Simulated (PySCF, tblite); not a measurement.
Isomers of C7H9 (doublet state). Method: GFN2-xTB as coded in tblite; computed harmonic values from a numerical Hessian at the method's own geometry, unscaled. This tight-binding method is rough: wavenumbers can miss measured ones by several per cent, in bad cases by 10 to 20. One conformer each. Open shells enter through the occupations alone, without spin polarisation, and single modes of such species can be off by tens of per cent.

Electronic energies: B3LYP/pcH-1 single points on the GFN2-xTB geometries (PySCF, gas phase).

```tsv
SMILES	electronic energy, lowest = 0 (kcal/mol)
C/C=C/CC1=C[CH]1	54.7
[CH2]C=C(C=C)C=C	0.0
[CH2]/C=C/CC1=CC1	41.1
[CH2]C1=C[C@@H]2C[C@@H]2C1	1.3
C=C[C@H](C)[C]1C=C1	59.9
C=C[C](C)C1C=C1	43.0
C=[C]C(=C)C1CC1	30.3
C/C=C/[CH]C1=CC1	25.3
[H]/[C]=C\[C@H]1C=C(C)C1	44.0
```

Task: How do GFN2-xTB zero-point energies change the relative energies?

Result: 
| SMILES | ZPE (kcal/mol) | of it from modes above 1550 cm⁻¹ | electronic (kcal/mol) | with ZPE, lowest = 0 (kcal/mol) | lowest mode (cm⁻¹) | rings |
| --- | --- | --- | --- | --- | --- | --- |
| [CH2]C=C(C=C)C=C | 81.8 | 44.4 | 0.0 | 0.0 | 87 | 0 |
| [CH2]C1=C[C@@H]2C[C@@H]2C1 | 84.3 | 39.5 | 1.3 | 3.8 | 135 | 2 |
| C/C=C/[CH]C1=CC1 | 81.6 | 43.9 | 25.3 | 25.2 | 98 | 1 |
| C=[C]C(=C)C1CC1 | 81.9 | 42.4 | 30.3 | 30.4 | 67 | 1 |
| [CH2]/C=C/CC1=CC1 | 81.5 | 42.0 | 41.1 | 40.8 | 35 | 1 |
| C=C[C](C)C1C=C1 | 81.3 | 42.1 | 43.0 | 42.5 | 35 | 1 |
| [H]/[C]=C\[C@H]1C=C(C)C1 | 82.2 | 43.9 | 44.0 | 44.4 | 68 | 1 |
| C/C=C/CC1=C[CH]1 | 81.4 | 44.0 | 54.7 | 54.3 | 31 | 1 |
| C=C[C@H](C)[C]1C=C1 | 81.2 | 44.5 | 59.9 | 59.4 | 46 | 1 |

The zero-point energies span 3.1 kcal/mol, from `C=C[C@H](C)[C]1C=C1` to `[CH2]C1=C[C@@H]2C[C@@H]2C1`. The order is unchanged.

Task: And how do the electronic energies of GFN2-xTB itself compare?

Result: `[CH2]C=C(C=C)C=C` 25.9; `[CH2]C1=C[C@@H]2C[C@@H]2C1` 0.0; `C/C=C/[CH]C1=CC1` 39.0; `C=[C]C(=C)C1CC1` 40.2; `[CH2]/C=C/CC1=CC1` 58.1; `C=C[C](C)C1C=C1` 55.4; `[H]/[C]=C\[C@H]1C=C(C)C1` 55.0; `C/C=C/CC1=C[CH]1` 74.3; `C=C[C@H](C)[C]1C=C1` 77.0 kcal/mol, lowest = 0. Against the energies above, taken from the same isomer `[CH2]C=C(C=C)C=C`, the largest difference is 27.2 kcal/mol.

Task: What do entropy and thermal enthalpy add at 298.15 K and 1 bar (rigid rotor, harmonic oscillator, one conformer each)?

Result: 
| SMILES | point group | symmetry number | S (cal/(mol K)) | H − H(0) (kcal/mol) | ZPE + H − H(0) − TS (kcal/mol) |
| --- | --- | --- | --- | --- | --- |
| [CH2]C=C(C=C)C=C | C1 | 1 | 87.3 | 5.61 | 61.4 |
| [CH2]C1=C[C@@H]2C[C@@H]2C1 | C1 | 1 | 78.3 | 4.45 | 65.4 |
| C/C=C/[CH]C1=CC1 | Cs | 1 | 89.0 | 5.76 | 60.9 |
| C=[C]C(=C)C1CC1 | Cs | 1 | 86.9 | 5.50 | 61.5 |
| [CH2]/C=C/CC1=CC1 | C1 | 1 | 91.8 | 5.77 | 59.9 |
| [H]/[C]=C\[C@H]1C=C(C)C1 | C1 | 1 | 87.6 | 5.53 | 61.6 |
| C/C=C/CC1=C[CH]1 | C1 | 1 | 93.1 | 5.97 | 59.6 |
| C=C[C@H](C)[C]1C=C1 | C1 | 1 | 90.6 | 5.89 | 60.1 |

S holds R ln(2S + 1) for the spin.

Not tabulated: `C=C[C](C)C1C=C1` (point group not settled).

Wall-clock times with 16 atoms in the input: PySCF (9 runs), 50 to 67 s each. They ran on one thread of Arm Neoverse V1 or Arm Neoverse V2. The hosts were shared with other jobs.
